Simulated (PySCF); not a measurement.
Work out the structure from these simulated measurements.

Formula: C2H5FO2Si.

| Property | Result |
| --- | --- |
| Polarisability | 57.0 au [B3LYP/def2-SVPD] |
| 13C NMR | chemical shifts (computed TMS as zero) by class: 173.4 (1 C), 27.1 (1 C) ppm [GIAO PBE0/pcSseg-1] |
| 1H NMR | chemical shifts (computed TMS as zero) by class: 5.91 (1 H), 5.35 (2 H), 2.55 (2 H) ppm [GIAO PBE0/pcSseg-1] |
| Dipole | 1.62 D [B3LYP/def2-SVPD] |
| UV, strongest line | among the 8 lowest singlet transitions: S3 at 7.22 eV (172 nm, f = 0.046) [TDDFT B3LYP/def2-SVPD] |
| Rotational structure | rotational constants A, B, C: 7.052, 1.395, 1.324 GHz [GFN2-xTB] |
| XPS | Si2p3/2 108.3, C1s 291.2, C1s 295.2, O1s 538.0, O1s 540.2, F1s 692.5, Si1s 1848.2 eV [ΔSCF SCAN, pcX-2 on the ionised atom, pcseg-1 elsewhere, spin-free X2C, 2p3/2 from a spin–orbit splitting computed afterwards within the 2p shell] |

The electronic properties come from PySCF, for the isolated species, density fitting. Levels stand in brackets. One conformer (not necessarily the lowest) at the GFN2-xTB geometry, without solvent, vibrations or thermal averaging. NMR values are class means; diastereotopic atoms form classes of their own.

Question: What is the compound? Reason from the data.

Answer: Numbering: `[O:1]=[C:2]([OH:3])[CH2:4][SiH2:5][F:6]`. Its formula, C2H5FO2Si, gives 1 degree of unsaturation: 0 rings and 1 π bond in the structure found. 2 carbons fall into 2 classes; from least to most shielded: carboxylic acid carbon [C2] (173.4 ppm), sp3 carbon bound to silicon [C4] (27.1 ppm). Hydrogen classes from least to most shielded: 1 H on an acid hydroxyl oxygen, O3 (5.91 ppm), 2 H on a fluorine-bound silicon, Si5 (5.35 ppm), 2 H on an sp3 carbon bound to silicon, C4 (2.55 ppm). The core levels belong to: Si2p3/2 108.3 eV, fluorine-bound silicon [Si5]; C1s 291.2 eV, sp3 carbon bound to silicon [C4]; C1s 295.2 eV, carboxylic acid carbon [C2]; O1s 538.0 eV, acid carbonyl oxygen [O1]; O1s 540.2 eV, acid hydroxyl oxygen [O3]; F1s 692.5 eV, silicon-bound fluorine [F6]; Si1s 1848.2 eV, fluorine-bound silicon [Si5]. The optimised geometry has point group C1 and is an asymmetric top. Structure: `F[SiH2]CC(=O)O`. Computed isomers that give other values at the same levels: `CO[Si@@H](F)C=O` (13C chemical shifts (computed TMS as zero) by class: 241.6 (1 C), 53.7 (1 C) ppm); `O=CO[SiH2]CF` (13C chemical shifts (computed TMS as zero) by class: 164.8 (1 C), 76.8 (1 C) ppm); `CC(=O)O[SiH2]F` (1H chemical shifts (computed TMS as zero) by class: 5.24 (2 H), 2.18 (3 H) ppm). The assignments are read from this structure; whether some other isomer fits the data as well wasn't checked.

Conformer computed: `[O:1]=[C:2]([OH:3])[CH2:4][SiH2:5][F:6]`: O1–C2–C4–Si5 90°, C2–C4–Si5–F6 179°, H–O3–C2–O1 1°.

Run times: 6 timed runs behind this (inputs of 11 atoms) took 11 to 86 s of wall time each (median 20 s), on one thread of Arm Neoverse V1 (where recorded). Of these: PBE0/pcSseg-1 NMR shielding (4 runs), 11 to 21 s each; TDDFT B3LYP/def2-SVPD, 35 s. This isn't a like-for-like benchmark. Some hosts were shared, so the times are rough.
